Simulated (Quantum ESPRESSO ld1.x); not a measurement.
Pa78+, configuration [Ne] 3s2 3p1. Method: scalar-relativistic Kohn-Sham, LDA (Slater exchange, VWN5 correlation), spin-polarised, spherical densities, point nucleus; open shells are filled with parallel spins first; computed with ld1.x of Quantum ESPRESSO 7.5.

Unscreened Slater integrals over Kohn-Sham orbitals (hartree). They are taken over the spin-up orbitals.

integral,value
"F0(3p,3p)",6.4039
"F2(3p,3p)",3.1786
"F0(3p,3s)",6.4063
"G1(3p,3s)",4.1551
"F0(3p,2p)",8.4748
"F2(3p,2p)",2.2239
"G0(3p,2p)",0.90317
"G2(3p,2p)",1.0024
"F0(3p,2s)",8.3045
"G1(3p,2s)",0.71895
"F0(3s,3s)",6.4255
"F0(3s,2p)",8.3736
"G1(3s,2p)",0.90489
"F0(3s,2s)",8.2734
"G0(3s,2s)",0.73775
"F0(2p,2p)",17.090
"F2(2p,2p)",8.0383
"F0(2p,2s)",16.239
"G1(2p,2s)",9.4430
"F0(2s,2s)",15.737

Derived for the open shells (J is the average intra-shell exchange parameter used in DFT+U). 3p: J = F2/5 = 0.6357 hartree.

The calculation behind this took 0.59 s of wall time on one thread (processor not recorded).
